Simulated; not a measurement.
Polarisabilities and homonuclear dispersion coefficients (atomic units). Level of theory: scalar-relativistic Kohn-Sham, LB94 model potential, spin-polarised, spherical densities, finite nucleus; open shells are filled with parallel spins first (spin-orbit coupling, left out, can overturn this in heavy ions); Fermi nuclear charge, rms radius of each element as measured or else 0.836 A^(1/3) + 0.57 fm (a radial shooting solver on a logarithmic mesh with Libxc functionals). Response by self-consistent Sternheimer equations with the Hartree and adiabatic LDA kernel, the relativistic mass of each level held fixed and spin-orbit coupling left out. For heavy and open-shell atoms this level of theory can miss by tens of per cent. "Uncoupled" leaves out the induced potential. Quadrupole and octupole values are given only where no p, d or f shell is open.

species	configuration	alpha1 (bohr^3)	alpha1, uncoupled	C6	recommended alpha1
I	[Kr] 4d10 5s2 5p5	31.32	51.05	332.5	32.9 +/- 1.3
Ta	[Xe] 4f14 5d3 6s2	63.15	126.4	738.5	74 +/- 20
S	[Ne] 3s2 3p4	19.94	30.26	136.4	19.4 +/- 0.1
V2+	[Ar] 3d3	4.286	5.388	13.08	-
Pt+	[Xe] 4f14 5d9	14.05	24.24	104.2	-
Pr+	[Xe] 4f3 6s1	73.32	108.4	656.7	-
Pu3+	[Rn] 5f5	9.512	20.16	-	-
Bk	[Rn] 5f9 7s2	91.98	167.5	1217	125 +/- 25
As+	[Ar] 3d10 4s2 4p2	15.55	23.63	91.30	-

Recommended values: Schwerdtfeger and Nagle, table of static dipole polarisabilities (2023 update), measured or computed.

Run times: 9 timed runs behind this took 0.58 to 2.6 s of wall time each (median 1.7 s), on one thread (processor not recorded).
